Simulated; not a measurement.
Consider the cleavage of the Al–Zn bond: `[OH][AlH][Zn][F]` + `BO` → `B[O][AlH][OH]` + `[F][ZnH]`.

Program: an electronic-structure code. Geometries: PBE0-D4/def2-TZVP. ΔE: electronic, gas phase. CCSD(T)/CBS is the MP2 limit (def2-TZVPP, def2-QZVPP) plus CCSD(T) − MP2 in def2-TZVPP, frozen cores. This one scheme is used for every species. Functionals use def2-TZVPP. HSE06 is defined as in plane-wave codes. Scalar relativity is left out up to krypton. Each species was taken in one conformer, which may not be the lowest.

(1) Is it downhill or uphill in electronic energy at CCSD(T)/CBS, and by how much? (An estimate is asked.)

(2) What do these levels give: LDA (SPW92), revPBE-D4, BLYP-D4, HSE06-D4, CCSD(T)/def2-SVP, SCS-MP2/def2-TZVPP? (Best estimate.)

Largest T1 diagnostic among the species: 0.018.

Answers

(1) The calculation gave: Downhill: ΔE = -0.99 eV.

(2) Computed: LDA (SPW92) -0.89, revPBE-D4 -0.83, BLYP-D4 -0.97, HSE06-D4 -0.88, CCSD(T)/def2-SVP -1.01, SCS-MP2/def2-TZVPP -1.13 eV.

From BLYP to BHLYP (50 % exact exchange), in def2-TZVPP and without D4, ΔE moves by −0.15 eV. In def2-TZVPP, CCSD(T) changes the Hartree–Fock value by +0.12 eV (the triples alone add +0.02 eV) and MP2 by +0.05 eV. Leaving LDA and LC-ωPBE aside and taking each functional with its dispersion term where it has one, the values, not all of them listed here, spread over 0.28 eV, from BHLYP-D4 to PBE-D4. LDA lies −0.09 eV from PBE without D4.

Wall-clock times of runs on species here (3 to 8 atoms): HSE06-D4/def2-TZVPP single point, 0.86 s; PBE-D4/def2-TZVPP single point (4 runs), 0.75 to 3 s each; PBE0-D4/def2-TZVP relaxation (4 runs), 3.9 to 54 s each; PBE0-D4/def2-TZVP vibrational analysis (4 runs), 9.5 s to 2.4 min each. They ran on 2 threads of various AMD EPYC, Arm Neoverse and Intel Xeon processors (where recorded). Some hosts were shared with other jobs. The program was a development build.
